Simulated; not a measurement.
Basis sets compared for cis-MoCpMe(P(NMe2)3)(CO)2 (C₁₄H₂₆MoN₃O₂P). Total charge 0; singlet. Geometry r2SCAN-D4/def2-SVP. The program on 4 threads of AMD EPYC 7R13 on a shared host and a share (37 GiB) of an NVIDIA H100 80GB HBM3; times are rough, and most runs start from earlier orbitals.

```
atom    x (Å)    y (Å)    z (Å)
  C1  -2.8924   0.2091   1.7581
  C2  -2.5402   1.0664   2.8440
  C3  -1.5633   0.3869   3.6403
  C4  -1.3093  -0.8790   3.0267
  C5  -2.1336  -0.9867   1.8675
  C6  -1.3853   2.0879  -0.1427
  C7   2.3316   1.8909  -0.5660
  C8   2.5639   0.0506  -2.1357
  C9   1.4336  -2.2955   1.0340
 C10   1.0770  -2.7477  -1.2946
 C11  -0.5593   0.5789  -2.9288
 C12  -1.7146  -1.1968  -1.7545
 C13   1.2676   0.6804   2.1854
 C14  -0.0653   2.6815   1.9336
Mo15  -0.5847   0.8432   1.6044
 N16   1.7654   0.6641  -1.0910
 N17   0.8397  -1.8195  -0.2019
 N18  -0.5240  -0.3786  -1.8416
 O19   2.3740   0.6158   2.5575
 O20   0.2020   3.7934   2.1549
 P21   0.4322  -0.1555  -0.4180
 H22  -3.6078   0.4428   0.9697
 H23  -2.9654   2.0496   3.0468
 H24  -1.1194   0.7544   4.5652
 H25  -0.6352  -1.6481   3.4044
 H26  -2.1809  -1.8433   1.1959
 H27  -2.0081   1.4473  -0.7843
 H28  -0.6288   2.5719  -0.7790
 H29  -2.0271   2.8849   0.2668
 H30   1.6579   2.3288   0.1797
 H31   3.3155   1.7197  -0.0873
 H32   2.4700   2.6244  -1.3837
 H33   2.8429   0.8067  -2.8926
 H34   3.5011  -0.3886  -1.7394
 H35   2.0005  -0.7376  -2.6511
 H36   1.0910  -3.3272   1.2364
 H37   1.1347  -1.6652   1.8783
 H38   2.5423  -2.3113   0.9918
 H39   0.6333  -2.3740  -2.2255
 H40   0.6175  -3.7261  -1.0595
 H41   2.1586  -2.9240  -1.4636
 H42  -0.4705   0.0577  -3.9023
 H43  -1.5009   1.1606  -2.9404
 H44   0.2729   1.2887  -2.8393
 H45  -2.6193  -0.6091  -1.4886
 H46  -1.9092  -1.6857  -2.7270
 H47  -1.5805  -1.9871  -1.0030
```

In the def2 sets Mo takes a core potential; there is no spin–orbit coupling. Single mean-field runs in def2-SVP, def2-TZVP are fitted with def2-universal-jkfit. Another isomer (singlet) lies 0.15 eV lower at PBE0-D4/def2-TZVP; other spin states weren't run for this one.

Binding counts from free atoms (C triplet, Mo septet, N quartet, O triplet, P quartet, H doublet) in the same basis, without a counterpoise term.

```tsv
level	functions	energy (Eh)	HOMO (eV)	LUMO (eV)	binding per atom (eV)	wall time
PBE-D4/def2-SVP	445	-1271.5969	-4.42	-1.42	4.51	2.6 s
PBE0-D4/def2-SVP	445	-1271.6490	-5.46	-0.60	4.40	2.7 s
```

Question: Estimate the rows for PBE-D4/def2-TZVP (with forces), PBE0-D4/def2-TZVP.

Answer: 
```
                         level  functions  energy (Eh)  HOMO (eV)  LUMO (eV)  binding per atom (eV)  wall time
PBE-D4/def2-TZVP (with forces)        822   -1272.6982      -4.52      -1.56                   4.47      5.5 s
             PBE0-D4/def2-TZVP        822   -1272.7370      -5.49      -0.70                   4.36        5 s
```
